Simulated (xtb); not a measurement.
Mg(OMe)(SH) (CH4MgOS), SMILES C[O][Mg][SH]. All values are semi-empirical tight-binding results from xtb (GFN2-xTB unless named), good for trends rather than for accurate numbers. The structure is a stationary point at GFN2-xTB. Other conformers were not sampled.

Optimised geometry:

Bond lengths (Å): Mg1–O2 1.682, Mg1–S7 2.267, O2–C3 1.388, C3–H4 1.097, C3–H5 1.097, C3–H6 1.097, S7–H8 1.330. Bond angles (°): O2–Mg1–S7 154.3, Mg1–O2–C3 174.0, O2–C3–H4 110.2, O2–C3–H5 109.9, O2–C3–H6 110.8, H4–C3–H5 108.7, H4–C3–H6 108.6, H5–C3–H6 108.6, Mg1–S7–H8 91.3.

The geometry has at least one imaginary mode, so it is a saddle point at that level.

For metal compounds this method's bond lengths and energies can be far off.

| Property | Result |
|---|---|
| orbital gap | 1.84 eV |

### Question
Give the atomic charges and the Wiberg bond orders between heavy atoms. (Estimate from the structure and the level; the computed values follow.)

### Answer
charges (e) Mg1 0.43, O2 -0.45, C3 0.05, H4 0.03, H5 0.03, H6 0.03, S7 -0.30, H8 0.16. Bond orders Mg1–O2 1.04, O2–C3 1.00, Mg1–S7 1.05.
